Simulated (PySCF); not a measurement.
Hf(1,3-C5H3Me2)Cl3, C₇H₉Cl₃Hf (singlet state).
Cartesian coordinates in Å at the PBE0-D3(BJ)/def2-SVP level; atoms count from 1:
```xyz
20
C7H9Cl3Hf angstrom
Hf     0.2345    0.2925   -1.5833
C      2.0258   -1.6312    0.7214
C      0.9628   -0.5841    0.6383
C     -0.4371   -0.8059    0.5378
C     -1.1119    0.4454    0.5045
C     -2.5887    0.6570    0.4123
C     -0.1130    1.4523    0.5751
C      1.1551    0.8233    0.6544
H      2.9667   -1.2817    0.2747
H      2.2236   -1.8905    1.7740
H      1.7230   -2.5529    0.2040
H     -0.9191   -1.7818    0.4848
H     -3.0301    0.7167    1.4202
H     -2.8264    1.5908   -0.1161
H     -3.0791   -0.1719   -0.1178
H     -0.2960    2.5261    0.5500
H      2.1198    1.3286    0.6969
Cl     2.4654    0.2856   -2.3607
Cl    -0.8090    2.1654   -2.5719
Cl    -0.8039   -1.5694   -2.5994
```

NICS = −σ at a ghost point: NICS(0) at the centroid of the ring atoms, NICS(1) 1 Å to either side along the normal of their mean plane, zz for the tensor component along that normal. Level: GIAO B3LYP/pcSseg-1 (def2-TZVP on Hf) (PySCF, non-relativistic apart from core potentials, gas phase) on the PBE0-D3(BJ)/def2-SVP geometry, one conformer. Atoms past krypton carry core potentials. Spin–orbit coupling is left out although an atom past zinc is present.

Ring bond lengths (Å): C3–C4 1.421, C4–C5 1.422, C5–C7 1.420, C7–C8 1.418, C8–C3 1.421.

What do the NICS probes read (ppm)?

```
          ring                   type  NICS(0)  NICS(1), two faces  NICS(1)zz, two faces  rms pucker (Å)  centre to ring atoms, mean (Å)
C3–C4–C5–C7–C8  5-membered carbocycle    -16.4       -24.6 / -10.3         -24.2 / -25.8            0.00                            1.21
```

What can be read from them?

- C3–C4–C5–C7–C8: mean NICS(1)zz -25.0 ppm, shielded. C3, C4, C5, C7, C8 have four or more neighbours, and the NICS criterion for π rings isn't applied.

At the second NICS(1) probe listed for ring C3–C4–C5–C7–C8, 1 Å off the ring, what do the in-plane components average?

The isotropic value is a third of the trace: (3 × -10.3 − (-25.8))/2 = -2.6 ppm.

Give the inner angles of the rings.

- C3–C4–C5–C7–C8: C3 106.8°, C4 109.4°, C5 106.8°, C7 108.5°, C8 108.5°; sum 540.0° against 540° for a flat convex ring.

What are the shieldings of the ring atoms and their hydrogens in the same run (means over atoms taken as equivalent)?

```csv
atoms,environment,σ isotropic (ppm),"principal values of the symmetric part, first atom (ppm)"
C3 (×2),carbon bonded to 3 C and Hf,44.7,"-13.0, 1.7, 145.2"
C4,"carbon bonded to 2 C, Hf and H",56.8,"-6.9, 41.6, 135.7"
C7 (×2),"carbon bonded to 2 C, Hf and H",58.3,"-8.3, 39.2, 143.3"
H12,hydrogen on carbon,25.15,"24.3, 25.5, 25.6"
H16 (×2),hydrogen on carbon,25.09,"23.7, 25.0, 26.5"
```

How do the values depend on the level or the medium?

| level | NICS(0), C3–C4–C5–C7–C8 | mean NICS(1)zz, C3–C4–C5–C7–C8 |
| --- | --- | --- |
| B3LYP/pcSseg-1 (def2-TZVP on Hf), gas | -16.4 | -25.0 |
| PBE0/pcSseg-1 (def2-TZVP on Hf), gas | -16.8 | -26.2 |

The geometry is the same throughout.

Wall-clock times with 20 atoms in the input: B3LYP/pcSseg-1 Hf:def2-TZVP NMR shielding, 2.1 min; PBE0/pcSseg-1 Hf:def2-TZVP NMR shielding, 2.8 min. They ran on one thread of AMD EPYC. This isn't a like-for-like benchmark. The machines were shared with other jobs, which can slow a run.
